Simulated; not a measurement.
# Nudged elastic band run: CH₆SSiTe

Input:

```yaml
crystal:
  periodic: [false, false, false]
  atoms:
    - { symbol: C, position_ang: [-1.280061, 1.147293, -0.746037] }
    - { symbol: Te, position_ang: [-1.750829, -0.843557, 0.032432] }
    - { symbol: Si, position_ang: [0.596024, -1.230169, 0.854062] }
    - { symbol: S, position_ang: [2.116585, -0.827943, -0.652666] }
    - { symbol: H, position_ang: [-0.348886, 1.073894, -1.337448] }
    - { symbol: H, position_ang: [-1.172618, 1.866462, 0.085544] }
    - { symbol: H, position_ang: [-2.122688, 1.441602, -1.39777] }
    - { symbol: H, position_ang: [0.658126, -2.682566, 1.233481] }
    - { symbol: H, position_ang: [0.941206, -0.374156, 2.043656] }
    - { symbol: H, position_ang: [2.446341, 0.37794, -0.112255] }
basis:
  gaussian: { orbitals: def2-SVP }
hamiltonian:
  xc: pbe
neb:
  order_check: false
  images: 9
  f_tol: 0.5
  max_iterations: 60
  final_atoms:
    - { symbol: C, position_ang: [-1.40203804, 1.35188634, -0.79415781] }
    - { symbol: Te, position_ang: [-1.90262156, -0.74427271, -0.3671123] }
    - { symbol: Si, position_ang: [-0.25021502, -1.39452503, 1.43597106] }
    - { symbol: S, position_ang: [1.98970074, -1.67619727, -0.13358223] }
    - { symbol: H, position_ang: [-0.63785196, 1.39510859, -1.59179666] }
    - { symbol: H, position_ang: [-1.0225731, 1.81414992, 0.13493985] }
    - { symbol: H, position_ang: [-2.3258774, 1.86203813, -1.12654342] }
    - { symbol: H, position_ang: [2.8047776, -2.25904911, 0.794221] }
    - { symbol: H, position_ang: [0.24832513, 0.06104222, 1.60562147] }
    - { symbol: H, position_ang: [2.58157361, -0.46138108, 0.04543804] }
  initial_path:
    images:
      - { positions_ang: [[-1.280061, 1.147293, -0.746037], [-1.750829, -0.843557, 0.032432], [0.596024, -1.230169, 0.854062], [2.116585, -0.827943, -0.652666], [-0.348886, 1.073894, -1.337448], [-1.172618, 1.866462, 0.085544], [-2.122688, 1.441602, -1.39777], [0.658126, -2.682566, 1.233481], [0.941206, -0.374156, 2.043656], [2.446341, 0.37794, -0.112255]] }
      - { positions_ang: [[-1.25281804, 1.13389772, -0.73315409], [-1.75494072, -0.84873541, -0.00872647], [0.53856328, -1.22178376, 0.90192284], [2.11103825, -0.90642078, -0.57036889], [-0.3388749, 1.07641095, -1.345814], [-1.12673751, 1.83641087, 0.11187639], [-2.09770817, 1.47825815, -1.3635575], [0.81559737, -2.61753586, 1.14336107], [0.85528026, -0.31411223, 2.05760552], [2.33380017, 0.33241036, -0.19014587]] }
      - { positions_ang: [[-1.22557507, 1.12050243, -0.72027119], [-1.75905243, -0.85391382, -0.04988494], [0.48110256, -1.21339851, 0.94978367], [2.10549151, -0.98489856, -0.48807178], [-0.3288638, 1.07892789, -1.35417999], [-1.08085701, 1.80635974, 0.13820878], [-2.07272835, 1.5149143, -1.32934499], [0.97306873, -2.55250572, 1.05324114], [0.76935452, -0.25406845, 2.07155504], [2.22125934, 0.28688071, -0.26803674]] }
      - { positions_ang: [[-1.19833211, 1.10710715, -0.70738828], [-1.76316415, -0.85909224, -0.09104341], [0.42364185, -1.20501327, 0.99764451], [2.09994476, -1.06337634, -0.40577466], [-0.31885269, 1.08144484, -1.36254599], [-1.03497652, 1.7763086, 0.16454117], [-2.04774852, 1.55157045, -1.29513249], [1.1305401, -2.48747558, 0.9631212], [0.68342878, -0.19402468, 2.08550456], [2.1087185, 0.24135107, -0.34592761]] }
      - { positions_ang: [[-1.17108914, 1.09371187, -0.69450538], [-1.76727586, -0.86427065, -0.13220188], [0.36618113, -1.19662802, 1.04550534], [2.09439802, -1.14185413, -0.32347755], [-0.30884159, 1.08396178, -1.37091198], [-0.98909602, 1.74625747, 0.19087356], [-2.0227687, 1.5882266, -1.26091998], [1.28801147, -2.42244544, 0.87300127], [0.59750303, -0.13398091, 2.09945408], [1.99617767, 0.19582142, -0.42381848]] }
      - { positions_ang: [[-1.14384618, 1.08031658, -0.68162247], [-1.77138758, -0.86944906, -0.17336035], [0.30872041, -1.18824278, 1.09336618], [2.08885127, -1.22033191, -0.24118044], [-0.29883049, 1.08647873, -1.37927798], [-0.94321553, 1.71620634, 0.21720595], [-1.99778887, 1.62488276, -1.22670748], [1.44548284, -2.3574153, 0.78288134], [0.51157729, -0.07393714, 2.11340361], [1.88363684, 0.15029178, -0.50170935]] }
      - { positions_ang: [[-1.19548455, 1.13463054, -0.70412954], [-1.79763437, -0.84441379, -0.21211074], [0.19693333, -1.22949923, 1.16188715], [2.06902116, -1.31150498, -0.2196608], [-0.36663478, 1.1482047, -1.42178172], [-0.95908704, 1.73579506, 0.20075273], [-2.06340658, 1.67231383, -1.20667467], [1.71734179, -2.33774206, 0.78514927], [0.45892686, -0.04694127, 2.01184718], [2.02322419, 0.02795721, -0.39227987]] }
      - { positions_ang: [[-1.24712292, 1.18894449, -0.72663661], [-1.82388117, -0.81937852, -0.25086113], [0.08514624, -1.27075568, 1.23040813], [2.04919106, -1.40267805, -0.19814116], [-0.43443908, 1.20993068, -1.46428545], [-0.97495856, 1.75538377, 0.18429951], [-2.12902429, 1.7197449, -1.18664186], [1.98920074, -2.31806882, 0.7874172], [0.40627643, -0.0199454, 1.91029075], [2.16281155, -0.09437737, -0.28285039]] }
      - { positions_ang: [[-1.2987613, 1.24325844, -0.74914367], [-1.85012796, -0.79434325, -0.28961152], [-0.02664085, -1.31201213, 1.29892911], [2.02936095, -1.49385113, -0.17662151], [-0.50224337, 1.27165665, -1.50678919], [-0.99083007, 1.77497249, 0.16784629], [-2.19464199, 1.76717598, -1.16660904], [2.26105969, -2.29839559, 0.78968514], [0.353626, 0.00705048, 1.80873433], [2.3023989, -0.21671194, -0.17342092]] }
      - { positions_ang: [[-1.35039967, 1.29757239, -0.77165074], [-1.87637476, -0.76930798, -0.32836191], [-0.13842793, -1.35326858, 1.36745008], [2.00953085, -1.5850242, -0.15510187], [-0.57004767, 1.33338262, -1.54929292], [-1.00670159, 1.79456121, 0.15139307], [-2.2602597, 1.81460705, -1.14657623], [2.53291864, -2.27872235, 0.79195307], [0.30097557, 0.03404635, 1.7071779], [2.44198625, -0.33904651, -0.06399144]] }
      - { positions_ang: [[-1.40203804, 1.35188634, -0.79415781], [-1.90262156, -0.74427271, -0.3671123], [-0.25021502, -1.39452503, 1.43597106], [1.98970074, -1.67619727, -0.13358223], [-0.63785196, 1.39510859, -1.59179666], [-1.0225731, 1.81414992, 0.13493985], [-2.3258774, 1.86203813, -1.12654342], [2.8047776, -2.25904911, 0.794221], [0.24832513, 0.06104222, 1.60562147], [2.58157361, -0.46138108, 0.04543804]] }
```

Run as:

```bash
$ dft run input.yaml --threads 2 --pin off --max-ram 3072MiB --backend cpu --events-out ev --progress --plain --runs-dir out
```

Output, in part (warnings, iteration lines, the closing report on the highest movable image, with atoms numbered from 0):

```
NEB end point (image 0): max|allowed force component| = 1.004e-2 eV/Å (the criterion of neb.relax_end_points is 1.000e-1)
NEB end point (image 10): max|allowed force component| = 1.772e-2 eV/Å (the criterion of neb.relax_end_points is 1.000e-1)
NEB iter   1: max|band force component| = 4.363e0 eV/Å  barrier→ = 3.6542 eV  barrier← = 1.9549 eV  Δτ_max = 0.2000 Å  (333 SCF iters)
NEB iter   2: max|band force component| = 2.391e0 eV/Å  barrier→ = 2.8880 eV  barrier← = 1.1887 eV  Δτ_max = 0.2000 Å  (279 SCF iters)
NEB iter   3: max|band force component| = 1.521e0 eV/Å  barrier→ = 2.5099 eV  barrier← = 0.8106 eV  Δτ_max = 0.2000 Å  (277 SCF iters)
NEB iter   4: max|band force component| = 1.200e0 eV/Å  barrier→ = 2.3944 eV  barrier← = 0.6951 eV  Δτ_max = 0.2000 Å  (279 SCF iters)
NEB iter   5: max|band force component| = 7.228e-1 eV/Å  barrier→ = 2.2946 eV  barrier← = 0.5953 eV  Δτ_max = 0.1968 Å  (277 SCF iters)
NEB iter   6: max|band force component| = 5.312e-1 eV/Å  barrier→ = 2.1437 eV  barrier← = 0.4444 eV  Δτ_max = 0.2000 Å  (266 SCF iters)
NEB iter   7: max|band force component| = 6.328e-1 eV/Å  barrier→ = 2.0508 eV  barrier← = 0.3515 eV  Δτ_max = 0.1002 Å  (260 SCF iters)
NEB iter   8: max|band force component| = 5.185e-1 eV/Å  barrier→ = 2.0471 eV  barrier← = 0.3478 eV  CI = image 5  Δτ_max = 0.1002 Å  (259 SCF iters)
NEB iter   9: max|band force component| = 4.290e-1 eV/Å  barrier→ = 2.1162 eV  barrier← = 0.4169 eV  CI = image 5  Δτ_max = 0.0000 Å  (524 SCF iters)
Total energy: -27122.58940242 eV, -996.7367761875 hartree
Atom 0 at    -1.347038     1.159432    -0.685518 Å, force    -0.029034     0.104491    -0.070986 eV/Å
Atom 1 at    -1.907054    -0.864526    -0.052628 Å, force    -0.014624    -0.005546    -0.045324 eV/Å
Atom 2 at     0.244195    -1.245606     1.172669 Å, force    -0.187172     0.173274    -0.224955 eV/Å
Atom 3 at     2.041397    -1.149439    -0.646725 Å, force    -0.091831     0.246404    -0.112879 eV/Å
Atom 4 at    -0.422320     1.092649    -1.289427 Å, force    -0.015456    -0.026833     0.053391 eV/Å
Atom 5 at    -1.199428     1.808972     0.197300 Å, force     0.012908    -0.074592     0.016222 eV/Å
Atom 6 at    -2.173635     1.561699    -1.304127 Å, force     0.005372    -0.086815     0.021698 eV/Å
Atom 7 at     1.460897    -2.137455     0.694470 Å, force     0.088880    -0.312357     0.269899 eV/Å
Atom 8 at     0.578433     0.119730     1.723264 Å, force     0.174132     0.025502     0.095951 eV/Å
Atom 9 at     2.807754    -0.396654     0.193721 Å, force     0.056827    -0.043529    -0.003016 eV/Å
Dipole moment:     0.041948     0.300534     0.096585 e Å
```

The forces met the threshold. The threshold of 0.5 eV/Å is loose, so the images may lie well off the minimum-energy path. The order of the stationary point at the top wasn't checked. The orbitals stay closed-shell, which can raise the energy where a bond breaks towards radicals; this wasn't checked here.

Final band (atoms are numbered from 1 in the order of the input):

```tsv
image	path coordinate (Å)	energy (kJ/mol)	Si3–H8 (Å)	S4–H8 (Å)
0	0.00	0.0	1.50	3.02
1	0.46	0.7	1.50	3.04
2	0.91	1.6	1.50	3.04
3	1.38	27.7	1.49	2.73
4	1.87	120.3	1.48	2.23
5	2.39	204.2	1.58	1.76
6	2.91	188.3	2.00	1.41
7	3.43	178.7	2.57	1.36
8	3.95	167.7	3.02	1.36
9	4.48	164.6	3.23	1.36
10	5.01	164.0	3.24	1.37
```

Run time: 2.3 min on 2 threads of Intel(R) Xeon(R) 6975P-C (Granite Rapids), on a shared host, peak memory 0.17 GiB.
